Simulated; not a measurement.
Species: Ac58+. Configuration: [Ar] 3d10 4s2 4p1 (the NIST ground configuration). Method: Dirac Kohn-Sham, relativistic LDA (MacDonald-Vosko exchange, VWN5 correlation), spin-unpolarised, spherical densities, finite nucleus; open shells fill j = l - 1/2 first; Fermi nuclear charge, rms radius 5.6697 fm; computed with a radial shooting solver on a logarithmic mesh with Libxc functionals.

Unscreened Slater integrals over Kohn-Sham orbitals (eV). Large and small components are both included. Empty in this configuration: 4p3/2.

| integral | value |
|---|---|
| F0(4p1/2,4p1/2) | 82.630 |
| F0(4p1/2,4s1/2) | 81.730 |
| G1(4p1/2,4s1/2) | 53.753 |
| F0(4p1/2,3d5/2) | 102.97 |
| G3(4p1/2,3d5/2) | 10.501 |
| F0(4p1/2,3d3/2) | 103.75 |
| G1(4p1/2,3d3/2) | 10.310 |
| F0(4p1/2,4p3/2) | 79.370 |
| G2(4p1/2,4p3/2) | 38.902 |
| F0(4s1/2,4s1/2) | 80.949 |
| F0(4s1/2,3d5/2) | 100.89 |
| G2(4s1/2,3d5/2) | 9.9455 |
| F0(4s1/2,3d3/2) | 101.59 |
| G2(4s1/2,3d3/2) | 9.7662 |
| F0(4s1/2,4p3/2) | 78.642 |
| G1(4s1/2,4p3/2) | 51.781 |
| F0(3d5/2,3d5/2) | 173.28 |
| F2(3d5/2,3d5/2) | 89.201 |
| F4(3d5/2,3d5/2) | 57.607 |
| F0(3d5/2,3d3/2) | 176.26 |
| F2(3d5/2,3d3/2) | 90.092 |
| G2(3d5/2,3d3/2) | 87.578 |
| G4(3d5/2,3d3/2) | 56.521 |
| F0(3d5/2,4p3/2) | 96.963 |
| F2(3d5/2,4p3/2) | 28.697 |
| G1(3d5/2,4p3/2) | 9.1658 |
| G3(3d5/2,4p3/2) | 9.3751 |
| F0(3d3/2,3d3/2) | 179.46 |
| F2(3d3/2,3d3/2) | 91.248 |
| F0(3d3/2,4p3/2) | 97.651 |
| F2(3d3/2,4p3/2) | 28.085 |
| G1(3d3/2,4p3/2) | 9.1418 |
| G3(3d3/2,4p3/2) | 9.1648 |
| F0(4p3/2,4p3/2) | 76.629 |
| F2(4p3/2,4p3/2) | 39.369 |

The run behind this took 0.07 s of wall time on one thread (processor not recorded).
